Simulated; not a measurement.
## Two structures, one formula

The two ends of one reaction step of CH₇FSSi, closed shell (PBE0-D4/def2-TZVP).

A:

```
11
angstrom
Si -0.3981 -0.3005 -1.1049
F 0.9876 0.4828 -1.3511
H -0.7245 -0.9924 -2.3778
H -1.4308 0.7276 -0.8192
C -0.1995 -1.4896 0.2985
H 1.4628 1.8718 0.5795
S 0.9078 2.1128 1.7781
H 0.0429 -0.9544 1.2192
H -1.1317 -2.0400 0.4554
H 0.5914 -2.2143 0.0926
H -0.1079 2.7964 1.2297
```

B:

```xyz
11
angstrom
Si -0.9291 0.2096 -0.2078
F 2.6138 0.3946 -0.6506
H -0.7547 0.4386 -1.6635
H -2.3630 0.3834 0.1387
C -0.2709 -1.4385 0.3409
H 1.9886 0.9206 -0.1873
S 0.2326 1.7057 0.8471
H -0.3577 -1.5547 1.4235
H -0.8352 -2.2450 -0.1338
H 0.7797 -1.5345 0.0592
H -0.1043 2.7202 0.0338
```

Basis: def2-TZVPP; cores frozen in the correlated methods. B3LYP uses VWN-RPA correlation.

(1) Which structure is lower at CCSD(T), and by how much? (Judge from chemistry; the value comes from the calculation.)

T1 diagnostic: at most 0.011.

Answers

(1) By the calculation: A, by 0.669 eV (electronic energy, against the other). By their contacts, A is a complex of CH₅FSi ([CH3][SiH2][F]) + H₂S and B is a complex of CH₆SSi ([CH3][SiH2][SH]) + HF.

All methods give the same order:

```csv
method,E(B) − E(A) (eV)
SPW92,0.410
PBE-D4,0.457
BLYP-D4,0.625
r2SCAN-D4,0.607
B97M-V,0.714
PBE0-D4,0.503
B3LYP-D4,0.659
r2SCAN0-D4,0.611
BHLYP-D4,0.734
CAM-B3LYP-D4,0.728
wB97X-V,0.659
wB97M-V,0.658
B2PLYP,0.695
PBE-QIDH,0.573
RPA on PBE,0.729
HF,0.942
MP2,0.616
CCSD,0.719
CCSD(T),0.669
```

Labels in which every atom is bracketed show which atoms are joined, not bond orders.

For scale, one of the runs: CCSD(T)/def2-TZVPP, 244 basis functions, launched by `dft run in.yaml --threads 4 --pin off --events-out ev --progress --plain --max-ram 9574MiB`. Hardware: 4 CPU threads of an Arm Neoverse V2, shared host. Wall time 78 s; peak host memory 4.7 GiB.
